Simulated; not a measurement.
Results of a calculation; reference values are marked as such.
Species: the promethium ion Pm2+. Configuration: [Xe] 4f5.

Code: a radial shooting solver on a logarithmic mesh with Libxc functionals. Model: scalar-relativistic Kohn-Sham, B86b exchange with PBE correlation, spin-polarised, spherical densities, finite nucleus; open shells are filled with parallel spins first (spin-orbit coupling, left out, can overturn this in heavy ions); Fermi nuclear charge, rms radius 4.962 fm.

Energy parts (eV):
part                      energy
total                 -272670.03
kinetic                290799.33
electron-nucleus      -662205.28
Hartree                104980.09
exchange-correlation    -6244.16

Orbitals (lengths in bohr, moments of r in powers of bohr):
orbital  occ.  eigenvalue (eV)   <1/r>
1s up       1        -45034.79   67.42
1s down     1        -45034.80   67.42
2s up       1        -7332.555   15.59
2s down     1        -7332.542   15.59
2p up       3        -6549.835   14.67
2p down     3        -6549.828   14.67
3s up       1        -1609.233   5.694
3s down     1        -1607.805   5.698
3p up       3        -1363.399   5.373
3p down     3        -1361.978   5.378
3d up       5        -1026.229   5.099
3d down     5        -1025.135   5.103
4s up       1        -331.5631   2.385
4s down     1        -327.7902   2.386
4p up       3        -250.9305   2.196
4p down     3        -247.1418   2.197
4d up       5        -137.0204   1.923
4d down     5        -133.2205   1.922
4f up       5         -16.3080   1.323
4f down     0         -13.0313   1.277
5s up       1         -55.8921  0.9235
5s down     1         -53.5915  0.9088
5p up       3         -36.4296  0.7813
5p down     3         -34.6781  0.7645
5d up       0         -13.9027  0.5052
5d down     0         -13.0903  0.4869
6s up       0         -13.7194  0.3531
6s down     0         -13.2230  0.3483
6p up       0          -9.8221  0.2896

The highest occupied level is 4f up at -16.308 eV. Summed over all electrons, <r^2> = 41.24 bohr^2, which gives a Langevin (diamagnetic) susceptibility term of -32.7 x 10^-6 cm^3/mol. The spin density at the nucleus is 0.464 e/bohr^3 (1s 0.010, 2s -0.370, 3s -8.097, 4s -0.263, 5s 9.184). The electron density at the nucleus is 5.139e+05 e/bohr^3 (large components only). Spin moment in Bohr magnetons: 5. The density falls to 0.001 e/bohr^3 at r = 3.55 bohr. For comparison, the ionisation energy in NIST's Atomic Spectra Database is 22.4 eV (semi-empirical). In exact Kohn-Sham theory the highest level is minus the ionisation energy, but local and semilocal functionals leave it too shallow, through self-interaction and a potential that decays too fast; potentials with the right tail come closer.

Time and hardware: the run behind this took 0.3 s of wall time on one thread (processor not recorded).
